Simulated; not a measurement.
A set of 12 reactions (ligand exchange), with CCSD(T)/CBS values in kJ/mol:

```json
{"reaction": "`N=CC(O)=C[SiH3]` + `COCS` → `COCS[SiH3]` + `C=C(O)C=N`", "ΔE": "-80.5"}
{"reaction": "`[BH2][SnH2][NH2]` + NH₃ → `BN` + `[NH2][SnH3]`", "ΔE": "-152.8"}
{"reaction": "`F[SiH2]P[SiH3]` + `O[SiH2]O` → `O[SiH2]O[SiH2]F` + `[SiH3]P`", "ΔE": "-102.3"}
{"reaction": "`[SiH3][SiH2]O[SiH2]S` + `CSS` → `CSS[SiH2][SiH3]` + `O[SiH2]S`", "ΔE": "34.7"}
{"reaction": "`N[SiH2]S[SiH3]` + `N[SiH](O)F` → `N[SiH2]O[SiH](N)F` + `[SiH3]S`", "ΔE": "-53.7"}
{"reaction": "`BOC([SiH3])[SiH3]` + `CBS` → `CBS[SiH3]` + `BOC[SiH3]`", "ΔE": "-60.0"}
{"reaction": "`[OH][Al]([F])[F]` + H₂Te → `[OH][Al]([F])[TeH]` + H–F", "ΔE": "60.0"}
{"reaction": "`C[SiH2][SiH](O)F` + `CC[SeH]` → `CC[Se][SiH2]C` + `O[SiH2]F`", "ΔE": "-78.0"}
{"reaction": "`F[CH2][AlH2]` + `C/N=C/[SeH]` → `C/N=C\\[Se][AlH2]` + `CF`", "ΔE": "-151.9"}
{"reaction": "`CS[SiH2][SiH2]N` + CH₃OH → `CO[SiH2][SiH2]N` + CH₃SH", "ΔE": "-18.2"}
{"reaction": "`[F][Sn]([F])([F])[I]` + H–F → `[F][Sn]([F])([F])[F]` + HI", "ΔE": "80.8"}
{"reaction": "`BBO` + `CCN[SiH3]` → `BN([SiH3])CC` + `BO`", "ΔE": "-172.5"}
```

Calculated with an electronic-structure code (gas phase, PBE0-D4/def2-TZVP geometries, no zero-point term in ΔE). CCSD(T)/CBS is the MP2 limit (def2-TZVPP, def2-QZVPP) plus CCSD(T) − MP2 in def2-TZVPP, frozen cores. This one scheme is used for every species. Double bonds are as drawn, so ΔE can hold a change between cis and trans. Functionals use def2-TZVPP. def2 core potentials past Kr. For I, Se, Sn, Te outer-core shells are correlated without core-valence functions, which leaves a few kJ/mol of doubt a bond. Scalar relativity is left out up to krypton. One conformer a species, not always the lowest.

Question: Give the mean, mean absolute and largest difference (level minus CCSD(T)/CBS, kJ/mol) for: ωB97M-V, B2PLYP, PBE, PBE0, HF/def2-TZVPP, MP2/def2-TZVPP, SCS-MP2/def2-TZVPP, CCSD/def2-TZVPP, CCSD(T)/def2-TZVPP, HF/def2-QZVPP, MP2/def2-QZVPP, HF/CBS(def2), MP2/CBS(def2), CCSD/CBS(def2). (Estimate.)

Answer: Computed: 
```
             level  mean  mean absolute  largest
           ωB97M-V  -0.2            4.3    -12.1
            B2PLYP  -0.9            6.5    -12.1
               PBE   4.0            9.8     19.7
              PBE0   2.6            7.4     13.1
     HF/def2-TZVPP  -2.7           14.7    -30.5
    MP2/def2-TZVPP  -2.9            3.4     -9.9
SCS-MP2/def2-TZVPP  -2.5            5.7    -10.9
   CCSD/def2-TZVPP  -0.3            6.4    -12.9
CCSD(T)/def2-TZVPP  -0.8            4.4    -12.4
     HF/def2-QZVPP  -2.9           16.0    -33.1
    MP2/def2-QZVPP  -2.6            4.1    -10.9
      HF/CBS(def2)  -2.9           16.1    -33.5
     MP2/CBS(def2)  -2.2            5.8    -12.3
    CCSD/CBS(def2)   0.5            2.7     -4.9
```

The largest T1 diagnostic in the set is 0.015, for `[F][Sn]([F])([F])[F]` (customary mark 0.02).

CCSD(T)/CBS is a level of theory with its own doubt, and the functionals carry their triple-zeta basis error, so these figures describe this set and don't rank the functionals.

Wall-clock times of runs on species here (2 to 15 atoms): PBE0-D4/def2-TZVPP single point (47 runs), 0.15 to 10 s each on 2 to 4 threads, plus one NVIDIA H100 GPU for 3 of the runs; B97M-V/def2-TZVPP single point (36 runs), 0.45 to 22 s each on 2 to 4 threads; CCSD(T)/def2-QZVPP single point (12 runs), 0.75 to 87 s each on 2 to 4 threads, plus one NVIDIA H100 GPU for 3 of the runs; MP2/def2-QZVPP single point (35 runs), 4.9 to 62 s each on 2 to 4 threads, plus one NVIDIA H100 GPU for 3 of the runs; CCSD(T)/def2-TZVPP single point (47 runs), 0.25 s to 24 min each on 2 to 4 threads, plus one NVIDIA H100 GPU for 6 of the runs; PBE0-D4/def2-TZVP vibrational analysis (36 runs), 1.2 s to 7.2 min each on 2 to 4 threads. They ran on various AMD EPYC, Arm Neoverse and Intel Xeon processors (where recorded). Some hosts and some GPUs were shared, and the program was a development build.
